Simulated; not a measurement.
Cost and result for the atomization energy of CH7GaSSi (`[CH3][GaH][SiH2]S`) (11 atoms, 10 bonds).

```xyz
11

C    -1.461    1.025    1.033
Ga    0.335    0.266    0.770
Si    1.144   -0.082   -1.424
S     0.133   -1.998   -0.939
H    -2.026    0.437    1.758
H    -2.019    1.069    0.097
H    -1.368    2.043    1.422
H     1.220   -0.333    1.922
H     2.535   -0.373   -1.863
H     0.364    0.406   -2.593
H     1.142   -2.460   -0.182
```

Total charge 0; spin multiplicity 1. Correlated methods include outer-core shells of Ga, which these sets cover unevenly. Scalar relativity is left out up to krypton. All single points use the PBE0-D4/def2-TZVP geometry. It is one conformer, not always the lowest. Program: an electronic-structure code. All runs use 4 threads of an Arm Neoverse V2 on a shared host. Times are those of one run each, without the atoms' runs, and a repeat can differ threefold. Electronic energies, without spin–orbit coupling; frozen cores. CCSD(T)/CBS adds CCSD(T) − MP2 in def2-TZVPP to the MP2 limit, and its time is that of the two runs behind it. T1 = 0.013. With those shells the extrapolation isn't a true limit. B3LYP takes the VWN-RPA correlation (the form of Gaussian; ORCA's B3LYP/G).

CCSD(T)/CBS is a level of theory with its own doubt, some kJ/mol a heavy atom from the limit and from the frozen cores, so smaller differences don't rank the functionals.

| level | functions | wall time | atomization (kJ/mol) | difference from CCSD(T)/CBS | per bond |
| --- | --- | --- | --- | --- | --- |
| PBE-D4/def2-TZVPP (with forces) | 261 | 2.4 s | 3348.5 | -2.2 | -0.2 |
| PBE0-D4/def2-TZVPP | 261 | 3.3 s | 3328.1 | -22.6 | -2.3 |
| r2SCAN-D4/def2-TZVPP (with forces) | 261 | 4.8 s | 3358.3 | 7.6 | 0.8 |
| B3LYP-D4/def2-TZVPP (with forces) | 261 | 4.9 s | 3320.4 | -30.3 | -3.0 |
| B2PLYP/def2-TZVPP | 261 | 5.5 s | 3281.8 | -68.9 | -6.9 |
| ωB97X-V/def2-TZVPP | 261 | 8 s | 3361.0 | 10.3 | 1.0 |
| ωB97M-V/def2-TZVPP (with forces) | 261 | 12 s | 3343.6 | -7.1 | -0.7 |
| MP2/def2-QZVPP | 496 | 21 s | 3317.9 | -32.8 | -3.3 |
| CCSD(T)/def2-TZVPP | 261 | 2.3 min | 3274.2 | -76.5 | -7.6 |
| CCSD(T)/CBS(def2) | – | 2.6 min | 3350.7 | 0.0 | 0.0 |

From PBE to PBE0 (25 % exact exchange), in def2-TZVPP and without D4, the atomization energy moves by −16.5 kJ/mol: exact exchange takes away binding that semilocal exchange gives to molecules. The D4 term adds +44.5 kJ/mol with B3LYP and +23.5 kJ/mol with PBE0; it sums over pairs of atoms, weighted by their polarisabilities, and B3LYP, whose exchange is more repulsive, gets the larger term. In def2-TZVPP, CCSD(T) changes the Hartree–Fock value by +805.9 kJ/mol (the triples alone add +43.0 kJ/mol) and MP2 changes it by +805.2 kJ/mol; breaking electron pairs costs correlation energy, which Hartree–Fock lacks.
